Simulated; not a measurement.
Te4+, 48 electrons, occupied as [Kr] 4d10 5s2 (the NIST ground configuration).

Method: Dirac Kohn-Sham, BLYP, spin-unpolarised, spherical densities, finite nucleus; Fermi nuclear charge, rms radius 4.7423 fm; computed with a radial shooting solver on a logarithmic mesh with Libxc functionals.

Energy parts (Ry):
part                        energy
total                 -13587.81910
kinetic                14370.07500
electron-nucleus      -32852.85336
Hartree                 5245.91328
exchange-correlation    -350.95401

Orbitals (lengths in bohr, moments of r in powers of bohr):
\begin{tabular}{lrrrr}
orbital & occ. & eigenvalue (Ry) & <1/r> & small-component weight \\ \hline
1s1/2 & 2 & -2326.487 & 55.57 & 3.66e-02 \\
2s1/2 & 2 & -359.3773 & 12.94 & 7.80e-03 \\
2p1/2 & 2 & -336.9583 & 12.93 & 7.83e-03 \\
2p3/2 & 4 & -316.7729 & 11.96 & 7.45e-03 \\
3s1/2 & 2 & -74.06231 & 4.602 & 2.29e-03 \\
3p1/2 & 2 & -64.83941 & 4.512 & 2.24e-03 \\
3p3/2 & 4 & -61.07777 & 4.275 & 2.13e-03 \\
3d3/2 & 4 & -44.79396 & 4.127 & 2.01e-03 \\
3d5/2 & 6 & -44.00715 & 4.066 & 1.98e-03 \\
4s1/2 & 2 & -15.23051 & 1.838 & 6.46e-04 \\
4p1/2 & 2 & -12.05684 & 1.727 & 5.84e-04 \\
4p3/2 & 4 & -11.33815 & 1.650 & 5.52e-04 \\
4d3/2 & 4 & -6.26239 & 1.393 & 4.12e-04 \\
4d5/2 & 6 & -6.15245 & 1.373 & 4.04e-04 \\
5s1/2 & 2 & -3.91967 & 0.6997 & 1.31e-04 \\
\end{tabular}

The highest occupied level is 5s1/2 at -53.330 eV. For comparison, the ionisation energy in NIST's Atomic Spectra Database is 59 eV (measured). In exact Kohn-Sham theory the highest level is minus the ionisation energy, but local and semilocal functionals leave it too shallow, through self-interaction and a potential that decays too fast; potentials with the right tail come closer. The electron density at the nucleus is 2.281e+05 e/bohr^3.

Run on one thread of a shared host, so times are rough (Arm Neoverse N1): 0.15 s of CPU time, 0.15 s wall, 15 iterations on 2189 mesh points.
